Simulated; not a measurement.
Born–Oppenheimer molecular dynamics of CH5ClZn (8 atoms, charge 0, multiplicity 1). It starts at the highest image of a converged band. Of that band: A vibrational analysis at the climbing image gives 2 clearly imaginary modes (621i, 41i cm⁻¹): a point of higher order, so a lower path passes nearby.

Method: RKS PBE0-D4/def2-SVP.

```json
{
  "ensemble": "NVE (velocity Verlet)",
  "time step": "0.5 fs",
  "steps asked": "200",
  "starting velocities drawn for": "300 K",
  "seed": "6630"
}
```

Frames 2.5 fs apart, positions in Å.

Velocities at 20.0 fs (Å/ps):

```
Zn 2.17 0.57 0.00
H 5.98 -13.36 -3.18
C -0.52 -2.64 1.75
H -13.85 -4.50 -12.06
Cl -4.35 0.24 0.83
H -2.15 2.62 -9.91
H 12.75 -8.80 -4.46
H 15.73 10.02 -20.55
```

```xyz
8
Properties=species:S:1:pos:R:3 time_fs=20.0 energy_less_start_eV=0.084 T=193
Zn -0.152 0.440 -0.273
H -0.835 1.424 -1.346
C 1.208 -0.787 0.296
H -2.077 1.072 -0.726
Cl -2.747 0.426 0.276
H 2.109 -0.395 0.823
H 1.606 -1.310 -0.579
H 0.888 -1.617 1.012
8
Properties=species:S:1:pos:R:3 time_fs=22.5 energy_less_start_eV=0.090 T=185
Zn -0.146 0.441 -0.273
H -0.821 1.397 -1.355
C 1.208 -0.796 0.303
H -2.113 1.058 -0.749
Cl -2.758 0.427 0.278
H 2.096 -0.377 0.792
H 1.634 -1.329 -0.594
H 0.918 -1.583 0.952
8
Properties=species:S:1:pos:R:3 time_fs=25.0 energy_less_start_eV=0.058 T=227
Zn -0.140 0.442 -0.274
H -0.810 1.385 -1.369
C 1.215 -0.805 0.305
H -2.151 1.035 -0.752
Cl -2.769 0.428 0.280
H 2.085 -0.332 0.763
H 1.640 -1.324 -0.593
H 0.905 -1.601 0.940
8
Properties=species:S:1:pos:R:3 time_fs=27.5 energy_less_start_eV=0.056 T=229
Zn -0.134 0.444 -0.275
H -0.802 1.388 -1.384
C 1.224 -0.814 0.302
H -2.188 1.010 -0.745
Cl -2.781 0.428 0.282
H 2.082 -0.272 0.750
H 1.627 -1.300 -0.584
H 0.861 -1.662 0.979
8
Properties=species:S:1:pos:R:3 time_fs=30.0 energy_less_start_eV=0.084 T=194
Zn -0.128 0.445 -0.276
H -0.794 1.402 -1.395
C 1.233 -0.826 0.305
H -2.216 0.995 -0.746
Cl -2.794 0.429 0.285
H 2.067 -0.227 0.749
H 1.618 -1.284 -0.603
H 0.842 -1.665 0.992
8
Properties=species:S:1:pos:R:3 time_fs=32.5 energy_less_start_eV=0.048 T=238
Zn -0.122 0.446 -0.279
H -0.782 1.419 -1.394
C 1.239 -0.839 0.313
H -2.230 0.994 -0.762
Cl -2.808 0.428 0.288
H 2.033 -0.215 0.754
H 1.618 -1.283 -0.642
H 0.861 -1.602 0.968
8
Properties=species:S:1:pos:R:3 time_fs=35.0 energy_less_start_eV=0.094 T=180
Zn -0.115 0.447 -0.281
H -0.769 1.437 -1.379
C 1.245 -0.846 0.316
H -2.239 0.998 -0.775
Cl -2.821 0.428 0.292
H 2.007 -0.226 0.772
H 1.613 -1.277 -0.651
H 0.878 -1.571 0.979
8
Properties=species:S:1:pos:R:3 time_fs=37.5 energy_less_start_eV=0.039 T=251
Zn -0.108 0.448 -0.285
H -0.756 1.456 -1.352
C 1.249 -0.847 0.311
H -2.251 0.997 -0.764
Cl -2.836 0.427 0.295
H 2.016 -0.238 0.806
H 1.607 -1.270 -0.621
H 0.873 -1.611 1.046
8
Properties=species:S:1:pos:R:3 time_fs=40.0 energy_less_start_eV=0.055 T=231
Zn -0.101 0.448 -0.289
H -0.745 1.477 -1.316
C 1.248 -0.845 0.311
H -2.266 0.991 -0.733
Cl -2.850 0.427 0.298
H 2.046 -0.261 0.837
H 1.623 -1.289 -0.601
H 0.883 -1.633 1.077
8
Properties=species:S:1:pos:R:3 time_fs=42.5 energy_less_start_eV=-0.029 T=338
Zn -0.094 0.449 -0.293
H -0.739 1.502 -1.275
C 1.244 -0.843 0.320
H -2.276 0.995 -0.702
Cl -2.864 0.426 0.302
H 2.067 -0.305 0.844
H 1.662 -1.334 -0.597
H 0.918 -1.605 1.037
8
Properties=species:S:1:pos:R:3 time_fs=45.0 energy_less_start_eV=0.013 T=286
Zn -0.086 0.449 -0.297
H -0.738 1.533 -1.233
C 1.240 -0.838 0.330
H -2.272 1.017 -0.690
Cl -2.879 0.425 0.306
H 2.082 -0.355 0.831
H 1.692 -1.369 -0.563
H 0.938 -1.591 0.993
8
Properties=species:S:1:pos:R:3 time_fs=47.5 energy_less_start_eV=-0.039 T=350
Zn -0.078 0.449 -0.302
H -0.742 1.570 -1.192
C 1.241 -0.832 0.332
H -2.263 1.049 -0.680
Cl -2.895 0.424 0.310
H 2.109 -0.383 0.822
H 1.700 -1.380 -0.499
H 0.911 -1.647 1.009
```

Of the whole run (100 fs, mean temperature of the second half 356 K): The conserved energy stayed within 0.23 meV per atom of its start (net change 0.036 meV per atom), so the integration is sound. A run of 0.1 ps of so small a system gives no equilibrium averages. The orbitals stay closed-shell, which can raise the energy where a bond breaks towards radicals; this wasn't checked here.

Time of the run: 6.5 min on 2 threads of Arm Neoverse V1 (shared host), peak memory 0.18 GiB.
